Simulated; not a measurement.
Consider the cleavage of the Si–Si bond: `BC(F)[SiH2][SiH3]` + `NBF` → `FBN[SiH3]` + `BC(F)[SiH3]`.

Calculated with an electronic-structure code (gas phase, PBE0-D4/def2-TZVP geometries, no zero-point term in ΔE). CCSD(T)/CBS is the MP2 limit (def2-TZVPP, def2-QZVPP) plus CCSD(T) − MP2 in def2-TZVPP, frozen cores. This one scheme is used for every species. Functionals use def2-TZVPP. B3LYP here is the variant with VWN-RPA as its local correlation; programs differ in this. One conformer a species, not always the lowest.

Q: Is it downhill or uphill in electronic energy at CCSD(T)/CBS, and by how much? (An estimate is asked.)

A: The calculation gave: Downhill: ΔE = -0.42 eV.

Q: What do these levels give: r2SCAN-D4, PBE0-D4, B3LYP-D4, r2SCAN, PBE0, B3LYP, HF/def2-TZVPP, CCSD/def2-TZVPP, CCSD(T)/def2-TZVPP, HF/def2-QZVPP, SCS-MP2/def2-QZVPP, CCSD/CBS(def2)? (Best estimate.)

A: the program gave: r2SCAN-D4 -0.33, PBE0-D4 -0.24, B3LYP-D4 -0.40, r2SCAN -0.34, PBE0 -0.26, B3LYP -0.42, HF/def2-TZVPP -0.67, CCSD/def2-TZVPP -0.46, CCSD(T)/def2-TZVPP -0.42, HF/def2-QZVPP -0.69, SCS-MP2/def2-QZVPP -0.55, CCSD/CBS(def2) -0.46 eV.

Largest T1 diagnostic among the species: 0.014.

From PBE to PBE0 (25 % exact exchange), in def2-TZVPP and without D4, ΔE moves by −0.07 eV. In def2-TZVPP, CCSD(T) changes the Hartree–Fock value by +0.25 eV (the triples alone add +0.04 eV) and MP2 changes it by +0.18 eV.

Wall-clock times of runs on species here (6 to 13 atoms): PBE0-D4/def2-TZVPP single point (4 runs), 0.45 to 3.3 s each on 2 to 4 threads; CCSD(T)/def2-QZVPP single point, 2.8 min on 2 threads. They ran on various Arm Neoverse and Intel Xeon processors (where recorded). Some hosts were shared, so the times are rough. The program was a development build.
